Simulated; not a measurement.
Species: N3+. Configuration: [He] 2s2.

Calculated with a radial shooting solver on a logarithmic mesh with Libxc functionals: non-relativistic Kohn-Sham, PBE, spin-polarised, spherical densities, point nucleus.

Energy parts (eV):
| part | energy |
|---|---|
| total | -1391.331 |
| kinetic | 1388.914 |
| electron-nucleus | -3032.419 |
| Hartree | 393.032 |
| exchange-correlation | -140.858 |

Orbitals (lengths in bohr, moments of r in powers of bohr; <r^-3> diverges for s and p1/2):
1s: occ. 2; eigenvalue (eV) -450.5834
2s: occ. 2; eigenvalue (eV) -68.0814

The highest occupied level is 2s at -68.081 eV. The electron density at the nucleus is 212.4 e/bohr^3. The density falls to 0.001 e/bohr^3 at r = 2.42 bohr. Virial ratio -V/T = 2.00174. Summed over all electrons, <r^2> = 3.016 bohr^2, which gives a Langevin (diamagnetic) susceptibility term of -2.39 x 10^-6 cm^3/mol.

Timing: the calculation behind this took 0.06 s of wall time on one thread (processor not recorded).
